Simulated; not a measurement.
`C[Si]([SiH3])(Cl)Cl` + H₂S → `C[Si](S)(Cl)Cl` + SiH₄ at 500 K and 1 bar (cleavage of the Si–Si bond).

Gas-phase electronic energies from the program, PBE0-D4/def2-TZVP geometries. CCSD(T)/CBS adds triple-zeta CCSD(T) − MP2 to the extrapolated MP2 energy (def2 sets, frozen cores). This one scheme is used for every species. One conformer a species, not always the lowest.

```tsv
species	CCSD(T)/CBS energy (Eh)	H − E (kJ/mol)	S (J/(mol·K))
`C[Si]([SiH3])(Cl)Cl`	-1539.49431	228.6	468.4
H₂S	-398.97279	57.0	224.0
`C[Si](S)(Cl)Cl`	-1647.02782	182.3	438.3
SiH₄	-291.46306	102.4	230.9
```

H − E and S are ideal-gas, rigid-rotor, harmonic terms from PBE0-D4/def2-TZVP, for one conformer and one mirror image of each species. 1 Eh = 2625.50 kJ/mol, R = 8.31446 J/(mol·K).

Question: By hand: ΔE, ΔH, ΔS and ΔG.

Answer: ΔE = (-1647.02782) + (-291.46306) − (-1539.49431) − (-398.97279) = -0.02378 Eh = -62.4 kJ/mol. Δ(H − E) = 182.3 + 102.4 − 228.6 − 57.0 = -0.9, so ΔH = -63.3 kJ/mol. ΔS = 438.3 + 230.9 − 468.4 − 224.0 = -23.2 J/(mol·K). ΔG = -63.3 − 500 × (-23.2)/1000 = -51.7 kJ/mol.

Question: By hand: the equilibrium constant, and the temperature at which ΔG would vanish if ΔH and ΔS stayed fixed.

Answer: log₁₀ K = −ΔG/(RT ln 10) = 5.4. ΔG = 0 at ΔH/ΔS = 2728 K, far beyond where these terms or the molecules hold.

ΔH outweighs TΔS. A doubt of 5 kJ/mol in ΔE shifts log₁₀ K by 0.5 here. Other conformers and mirror images would add mixing entropy, several J/(mol·K) or more a flexible species. These are equilibria of isolated gas molecules and say nothing of rates. Largest T1 diagnostic: 0.011 (customary marks: 0.02 for closed shells, 0.045 for open ones).

Wall-clock times of runs on species here (3 to 11 atoms): PBE0-D4/def2-TZVP relaxation (4 runs), 0.6 to 33 s each; PBE0-D4/def2-TZVP vibrational analysis (4 runs), 2.9 s to 3.2 min each. They ran on 2 to 4 threads of Arm Neoverse V2 (where recorded). Some hosts were shared with other jobs. The program was a development build.
